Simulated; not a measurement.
Reactions of Cl₂FHSSi, SMILES `F[Si](S)(Cl)Cl`.

Calculated with an electronic-structure code (gas phase, PBE0-D4/def2-TZVP geometries, no zero-point term in ΔE). CCSD(T)/CBS adds triple-zeta CCSD(T) − MP2 to the extrapolated MP2 energy (def2 sets, frozen cores). This one scheme is used for every species, atoms too. Open shells (•) are unrestricted, without spin–orbit coupling. Bonds to Ge are less sure, by a few kJ/mol each and by 10 to 20 or more in all where they break to atoms, as the def2 sets lack core-valence functions. Scalar relativity is left out up to krypton. One conformer a species, not always the lowest.

(1) Order these by ΔE at CCSD(T)/CBS, lowest first. (An estimate is asked.)
A. `F[Si](S)(Cl)Cl` + `O[SiH2][SiH3]` → `O[SiH2][Si](F)(Cl)Cl` + `[SiH3]S`
B. `F[Si](S)(Cl)Cl` + `O[SiH2][S][GeH3]` → `O[SiH2]S[Si](F)(Cl)Cl` + `[SH][GeH3]`
C. `F[Si](S)(Cl)Cl` + CH₃OH → `CO[Si](F)(S)Cl` + HCl
D. `F[Si](S)(Cl)Cl` + NH₃ → `N[Si](F)(Cl)Cl` + H₂S
E. `F[Si](S)(Cl)Cl` + CH₃OH → `CO[Si](S)(Cl)Cl` + H–F
F. `F[Si](S)(Cl)Cl` + H–F → `F[Si](F)(S)Cl` + HCl
G. `F[Si](S)(Cl)Cl` + `C[C@@]1(Cl)C[C@H]1F` → `S[Si](Cl)(Cl)Cl` + `C[C@@]1(F)C[C@H]1F`
H. `F[Si](S)(Cl)Cl` → H• + `F[Si]([S])(Cl)Cl`•

Largest T1 diagnostic: 0.012, for `O[SiH2][SiH3]`.

## Answers

(1) F (-47.6 kJ/mol), C (-22.1 kJ/mol), D (-13.9 kJ/mol), B (-4.1 kJ/mol), A (+5.6 kJ/mol), E (+26.0 kJ/mol), G (+69.3 kJ/mol), H (+401.6 kJ/mol).

Wall-clock times of runs on species here (2 to 12 atoms): PBE0-D4/def2-TZVP relaxation (20 runs), 0.6 s to 1.9 min each on 2 to 4 threads, plus one NVIDIA H100 GPU for 3 of the runs; PBE0-D4/def2-TZVP vibrational analysis (13 runs), 1.2 s to 3.4 min each on 2 to 4 threads. They ran on various AMD EPYC, Arm Neoverse and Intel Xeon processors (where recorded). Some hosts and some GPUs were shared with other jobs. The program was a development build.
